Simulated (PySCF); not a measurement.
Members of one family of related compounds. Method used: TDDFT PBE0/def2-SVPD, vertical, gas phase, core orbitals frozen in the response in PySCF 2.14.0, density-fitted response routines. Geometries: GFN2-xTB; one conformer of each isolated species. Triplets are in the Tamm–Dancoff approximation. 'Strongest' means the level of largest summed f among the lowest 8 singlets; it needn't be the same kind of state in each.

Question: Rank by computed LUMO energy, lowest first.
A. `c1(C)cnccc1`
B. `NCc1cccnc1`
C. `CC(=O)c1cccnc1`
D. `C/N=C/c1cccnc1`
E. `c1ccc(F)cn1`

Answer: C (-2.03 eV), D (-1.64 eV), E (-1.16 eV), B (-0.90 eV), A (-0.75 eV).

```tsv
SMILES	LUMO (eV)	HOMO (eV)	α (au)	S1 (eV)	strongest (eV)	S1 mainly
CC(=O)c1cccnc1	-2.03	-7.50	88.8	3.73	6.52	H→L (85%)
C/N=C/c1cccnc1	-1.64	-7.35	100.4	4.24	5.04	H-1→L (83%)
Fc1cccnc1	-1.16	-7.73	61.3	4.86	7.41	H→L (87%)
NCc1cccnc1	-0.90	-6.95	83.2	4.71	5.83	H→L (51%)
Cc1cccnc1	-0.75	-7.26	73.8	4.82	7.37	H→L (99%)
```

H and L stand for HOMO and LUMO.

- `CC(=O)c1cccnc1`: Löwdin shares by element: HOMO oxygen 35%, nitrogen 28%, carbon 14% or more (atoms not listed hold the other 22%); LUMO carbon 45% or more, oxygen 17% (atoms not listed hold the other 38%).
- `C/N=C/c1cccnc1`: Löwdin shares by element: HOMO carbon 45% or more, nitrogen 17% or more (atoms not listed hold the other 37%); LUMO carbon 42% or more, nitrogen 18% or more (atoms not listed hold the other 40%).
- `Fc1cccnc1`: Löwdin shares by element: HOMO (one of a set within 0.03 eV) nitrogen 53%, carbon 30% or more (atoms not listed hold the other 17%); LUMO carbon 53% or more, nitrogen 23% (atoms not listed hold the other 24%).
- `NCc1cccnc1`: Löwdin shares by element: HOMO nitrogen 57%, carbon 16% or more (atoms not listed hold the other 28%); LUMO carbon 47% or more, nitrogen 22% or more (atoms not listed hold the other 31%).
- `Cc1cccnc1`: Löwdin shares by element: HOMO nitrogen 58%, carbon 26% or more (atoms not listed hold the other 15%); LUMO carbon 49% or more, nitrogen 22% (atoms not listed hold the other 29%).

Time and hardware: 5 timed runs behind this (TDDFT PBE0/def2-SVPD; inputs of 11 to 17 atoms) took 18 to 51 s of wall time each (median 36 s), on one thread (processor not recorded).
